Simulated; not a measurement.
Ts I, 117 electrons, occupied as [Rn] 5f14 6d10 7s2 7p5 (a chosen configuration; the ground configuration is not known).

All-electron calculation, scalar-relativistic Kohn-Sham, LDA (Slater exchange, Perdew-Wang correlation), spin-polarised, spherical densities, finite nucleus; open shells are filled with parallel spins first (spin-orbit coupling, left out, can overturn this in heavy ions); Fermi nuclear charge, rms radius 6.13 fm (estimated from 0.836 A^(1/3) + 0.57 fm). Program: a radial shooting solver on a logarithmic mesh with Libxc functionals.

Energy parts (eV):
part                       energy
total                 -1438486.09
kinetic                1986954.54
electron-nucleus      -3908331.56
Hartree                 502445.54
exchange-correlation    -19554.60

Orbitals (lengths in bohr, moments of r in powers of bohr; <r^-3> diverges for s and p1/2):
| orbital | occ. | eigenvalue (eV) | <r^-3> |
|---|---|---|---|
| 1s up | 1 | -217117.1 | - |
| 1s down | 1 | -217117.1 | - |
| 2s up | 1 | -45239.77 | - |
| 2s down | 1 | -45239.76 | - |
| 2p up | 3 | -32816.05 | 144400 |
| 2p down | 3 | -32816.04 | 144400 |
| 3s up | 1 | -12268.56 | - |
| 3s down | 1 | -12268.55 | - |
| 3p up | 3 | -8975.969 | 38760 |
| 3p down | 3 | -8975.962 | 38760 |
| 3d up | 5 | -7162.118 | 3163 |
| 3d down | 5 | -7162.112 | 3163 |
| 4s up | 1 | -3594.968 | - |
| 4s down | 1 | -3594.959 | - |
| 4p up | 3 | -2531.828 | 11480 |
| 4p down | 3 | -2531.819 | 11480 |
| 4d up | 5 | -1843.787 | 888.4 |
| 4d down | 5 | -1843.778 | 888.4 |
| 4f up | 7 | -1229.137 | 208.5 |
| 4f down | 7 | -1229.128 | 208.5 |
| 5s up | 1 | -985.0817 | - |
| 5s down | 1 | -985.0663 | - |
| 5p up | 3 | -625.7932 | 3411 |
| 5p down | 3 | -625.7772 | 3411 |
| 5d up | 5 | -370.3904 | 236.9 |
| 5d down | 5 | -370.3710 | 236.9 |
| 5f up | 7 | -140.2537 | 43.17 |
| 5f down | 7 | -140.2289 | 43.18 |
| 6s up | 1 | -206.5600 | - |
| 6s down | 1 | -206.5217 | - |
| 6p up | 3 | -103.3630 | 775.7 |
| 6p down | 3 | -103.3172 | 775.9 |
| 6d up | 5 | -31.4045 | 37.47 |
| 6d down | 5 | -31.2805 | 37.63 |
| 7s up | 1 | -24.9682 | - |
| 7s down | 1 | -24.6476 | - |
| 7p up | 3 | -6.5648 | 79.75 |
| 7p down | 2 | -6.1334 | 79.29 |

The highest occupied level is 7p down at -6.133 eV. The density falls to 0.001 e/bohr^3 at r = 4.85 bohr. Summed over all electrons, <r^2> = 97.24 bohr^2, which gives a Langevin (diamagnetic) susceptibility term of -77 x 10^-6 cm^3/mol.

The run behind this took 4.3 s of wall time on one thread (processor not recorded).
